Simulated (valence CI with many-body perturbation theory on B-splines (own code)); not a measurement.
# Bk⁷⁵⁺: what each term of the Hamiltonian does

Computed by configuration interaction combined with many-body perturbation theory (CI+MBPT): four valence electrons over a frozen Dirac-Fock core [Ar], radial functions for each j: 9 s, 9 p, 10 d, 8 f, 5 g, 3 h, 1 i, with the one-electron correlation potential Σ1 (screened to all orders), the two-electron term Σ2, the three-electron term Σ3, Breit, model QED; selected single and double excitations, second order for the rest (own B-spline code, finite nucleus).

The last digits are not significant, and no measured levels were compared; by estimate large intervals hold to a few tenths of a per cent, small ones and those within an open d or f shell to about a per cent. The list stops below the first excitations out of the core. Only levels of the ground parity were solved; by the run's estimate the other parity begins above the list, which can be wrong where configurations are misplaced.

Each rung adds one term. CI alone is the Dirac-Coulomb CI over the frozen core; QED comes last and gives the full result, which names the levels. Energies are above (3d3/2^4) J=0 on the same rung, in eV.

Levels are named by their leading jj configuration (3d3/2^4 stands for four electrons in 3d with j = 3/2), which in mixed levels can hold well under half, so a name can repeat and another be missing.

```csv
Level,CI alone,+ Σ1,+ Σ2,+ Σ3,+ Breit,Full
(3d3/2^3 3d5/2) J=1,250.10,250.71,251.61,251.77,246.75,247.36
(3d3/2^3 3d5/2) J=4,269.07,269.69,270.60,270.59,261.29,261.91
(3d3/2^3 3d5/2) J=2,274.77,275.39,275.89,276.08,269.23,269.85
(3d3/2^3 3d5/2) J=3,279.08,279.71,280.26,280.34,273.21,273.83
```

(1) How does the ionisation energy move along the ladder, and which term matters most?

Results:

(1) CI alone 9881.5, + Σ1 9884.3, + Σ2 9893.8, + Σ3 9894.0, + Breit 9880.3, + QED 9880.9 eV. The largest step is Breit, -13.7 eV. NIST lists 9880 ± 100 eV (theoretical).

Timing: the run behind this took 39 s on one thread of Arm Neoverse V2. The host was shared with other jobs, which can slow a run.
